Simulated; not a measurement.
Start from `C=C1[SiH2][Te]1` and change one element to get `C=C1[SiH2]S1`.

PBE0-D4/def2-TZVP geometries, multiplicity 1.

Elements past krypton have def2 core potentials.

```csv
property,`C=C1[SiH2][Te]1`
size of the dipole moment (B3LYP/def2-TZVPP) / D,1.11
HOMO–LUMO gap (ωB97M-V/def2-TZVPP) / eV,8.61
HOMO–LUMO gap (PBE0/def2-TZVPP) / eV,4.87
LUMO energy (B3LYP/def2-TZVPP) / eV,-1.42
LUMO energy (ωB97M-V/def2-TZVPP) / eV,0.54
zero-point energy (PBE0-D4/def2-TZVP) / kJ/mol,127.1
```

Problem. Give the same properties after the change, and the shifts. (Estimate.)

Solution. The calculation gave: 
| property | `C=C1[SiH2]S1` | shift |
| --- | --- | --- |
| size of the dipole moment (B3LYP/def2-TZVPP) / D | 1.51 | 0.40 |
| HOMO–LUMO gap (ωB97M-V/def2-TZVPP) / eV | 9.75 | 1.14 |
| HOMO–LUMO gap (PBE0/def2-TZVPP) / eV | 5.93 | 1.06 |
| LUMO energy (B3LYP/def2-TZVPP) / eV | -0.90 | 0.52 |
| LUMO energy (ωB97M-V/def2-TZVPP) / eV | 1.07 | 0.53 |
| zero-point energy (PBE0-D4/def2-TZVP) / kJ/mol | 131.0 | 3.9 |

With PBE0 the HOMO falls by 0.52 eV and the LUMO rises by 0.54 eV, so the gap widens by about 1.06 eV. PBE moves the HOMO by -0.40 eV and ωB97M-V by -0.61 eV. Dipoles are sizes alone; their direction can turn.

B3LYP here is the variant with VWN-RPA as its local correlation; programs differ in this.

Spin–orbit coupling is left out; it splits and shifts lone-pair levels of the heavy atoms by tenths of an eV.

Positive LUMOs are unbound, so they and the gaps depend on the basis.

Wall times of runs on species here (8 atoms): PBE0-D4/def2-TZVPP single point (2 runs), 3.4 to 3.8 s each; B97M-V/def2-TZVPP single point (2 runs), 8 to 11 s each; wB97M-V/def2-TZVPP single point (2 runs), 11 to 14 s each; PBE0-D4/def2-TZVP relaxation (2 runs), 25 to 27 s each; PBE0-D4/def2-TZVP vibrational analysis (2 runs), 2 to 2.2 min each. They ran on 2 threads of AMD EPYC 9B14 or Arm Neoverse V1. The hosts were shared, so the times are rough. The program was a development build.
